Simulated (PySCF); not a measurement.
Cost against size for one kind of job: TDDFT CAM-B3LYP/def2-SVPD, vertical, gas phase, core orbitals frozen in the response (PySCF); work: 8 singlets by full TDDFT, 3 Tamm–Dancoff triplets, polarisability. Hardware: one thread of an Arm Neoverse V1, on a shared host. The host was shared with other jobs, so the times are rough.

```csv
species (SMILES),atoms,electrons,basis functions,SCF cycles,wall time
OBF,5,24,82,12,3.5 s
[H]/N=C/C#N,6,28,96,14,?
C#CC(C)C,13,38,164,12,18 s
C=C/C=C/C,13,38,164,12,17 s
FCc1cccs1,12,60,190,13,30 s
C#C[C@@H]1S[C@]1(C)F,12,60,190,14,?
C=C([SiH3])OCC#N,14,60,203,13,46 s
N#C[SiH2]OC1CC1,14,60,203,13,44 s
```

Question: Estimate the withheld figures.

Answer: `[H]/N=C/C#N`: 5.1 s; `C#C[C@@H]1S[C@]1(C)F`: 37 s.

Question: With all rows, how does the wall time grow with the number of basis functions N?

Answer: A straight line through log(time) against log(N) has slope 2.7 between N = 82 and 203, and the rows scatter about it by a factor of about 1.2 (standard error of the fit). This is a fit to these rows, whose iteration counts differ, not the method's formal scaling.
